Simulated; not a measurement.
A set of 12 reactions (ligand exchange), with CCSD(T)/CBS values in kJ/mol:

```json
{"reaction": "`C#C[Se]BF` + `[OH][GeH3]` → `FB[O][GeH3]` + `C#C[SeH]`", "ΔE": "-84.9"}
{"reaction": "`C[S][Mg][O][SiH3]` + NH₃ → `C[S][Mg][NH2]` + `O[SiH3]`", "ΔE": "103.2"}
{"reaction": "`C[S][Mg][O][SiH3]` + H–F → `C[S][Mg][F]` + `O[SiH3]`", "ΔE": "-15.9"}
{"reaction": "`CO[C](=N)[SnH3]` + `OBO` → `OB[O][SnH3]` + `COC=N`", "ΔE": "-67.3"}
{"reaction": "`C[SiH2][CH2][AlH2]` + H–F → `F[SiH2][CH2][AlH2]` + CH₄", "ΔE": "-144.7"}
{"reaction": "`N=C([SiH3])BO` + HCl → `OBCl` + `N=C[SiH3]`", "ΔE": "-85.1"}
{"reaction": "`CB(O)[SiH2][SiH3]` + `NB(O)Cl` → `NB(Cl)O[SiH3]` + `CB(O)[SiH3]`", "ΔE": "-72.7"}
{"reaction": "`[OH][Ga]([OH])[O][SiH3]` + HBr → `[OH][Ga]([Br])[O][SiH3]` + H₂O", "ΔE": "-71.5"}
{"reaction": "`F[SiH]([SiH3])C[SiH3]` + `[OH][Al]([F])[F]` → `[F][Al]([F])[O][SiH3]` + `F[SiH2]C[SiH3]`", "ΔE": "-112.2"}
{"reaction": "`F[SiH2][BH][SnH3]` + NH₃ → `N[BH][SnH3]` + `F[SiH3]`", "ΔE": "-160.5"}
{"reaction": "`BC(C)C` + `[CH3][Al]([CH3])[NH2]` → `B[NH][Al]([CH3])[CH3]` + `CCC`", "ΔE": "-138.7"}
{"reaction": "`CB(O)[SiH2][SiH3]` + `BN[SiH2]Cl` → `BN([SiH2][SiH3])[SiH2]Cl` + `CBO`", "ΔE": "-56.4"}
```

Program: an electronic-structure code. Geometries: PBE0-D4/def2-TZVP. ΔE: electronic, gas phase. CCSD(T)/CBS is the MP2 limit (def2-TZVPP, def2-QZVPP) plus CCSD(T) − MP2 in def2-TZVPP, frozen cores. This one scheme is used for every species. Functionals use def2-TZVPP. Elements past krypton have def2 core potentials. For Br, Ga, Ge, Mg, Se, Sn outer-core shells are correlated without core-valence functions, which leaves a few kJ/mol of doubt a bond. Scalar relativity is left out up to krypton. One conformer a species, not always the lowest.

**Question.** Give the mean, mean absolute and largest difference (level minus CCSD(T)/CBS, kJ/mol) for: PBE0-D4, ωB97X-V, ωB97M-V, B2PLYP, PBE, PBE0, HF/def2-TZVPP, CCSD/def2-TZVPP, CCSD(T)/def2-TZVPP, HF/def2-QZVPP, MP2/def2-QZVPP, SCS-MP2/def2-QZVPP, MP2/CBS(def2), CCSD/CBS(def2). (Best estimate.)

**Answer.** The program gave:
| level | mean | mean absolute | largest |
| --- | --- | --- | --- |
| PBE0-D4 | 3.9 | 8.0 | 19.4 |
| ωB97X-V | -1.6 | 3.8 | -12.3 |
| ωB97M-V | -3.3 | 3.7 | -11.2 |
| B2PLYP | -4.7 | 6.2 | -11.6 |
| PBE | 5.7 | 11.5 | 26.8 |
| PBE0 | 2.8 | 7.8 | 19.4 |
| HF/def2-TZVPP | -13.9 | 14.4 | -37.9 |
| CCSD/def2-TZVPP | -2.1 | 3.2 | -7.1 |
| CCSD(T)/def2-TZVPP | -0.6 | 2.4 | 4.7 |
| HF/def2-QZVPP | -14.7 | 15.6 | -40.6 |
| MP2/def2-QZVPP | -3.1 | 3.7 | -10.1 |
| SCS-MP2/def2-QZVPP | -5.1 | 5.9 | -15.0 |
| MP2/CBS(def2) | -2.6 | 3.4 | -8.7 |
| CCSD/CBS(def2) | -1.6 | 2.0 | -5.4 |

The largest T1 diagnostic in the set is 0.014, for `OB[O][SnH3]` (customary mark 0.02).

CCSD(T)/CBS is a level of theory with its own doubt, and the functionals carry their triple-zeta basis error, so these figures describe this set and don't rank the functionals.

Wall-clock times of runs on species here (2 to 15 atoms): PBE0-D4/def2-TZVPP single point (43 runs), 0.15 to 8.5 s each on 2 to 4 threads, plus one NVIDIA H100 GPU for 2 of the runs; CCSD(T)/def2-QZVPP single point (10 runs), 0.75 s to 4.8 min each on 2 to 4 threads, plus one NVIDIA H100 GPU for one of the runs; MP2/def2-QZVPP single point (33 runs), 3.8 to 57 s each on 2 to 4 threads, plus one NVIDIA H100 GPU for 5 of the runs; PBE0-D4/def2-TZVP vibrational analysis (33 runs), 0.8 s to 5.3 min each on 2 to 4 threads, plus one NVIDIA H100 GPU for 2 of the runs. They ran on various AMD EPYC, Arm Neoverse and Intel Xeon processors (where recorded). Some hosts and some GPUs were shared with other jobs. The program was a development build.
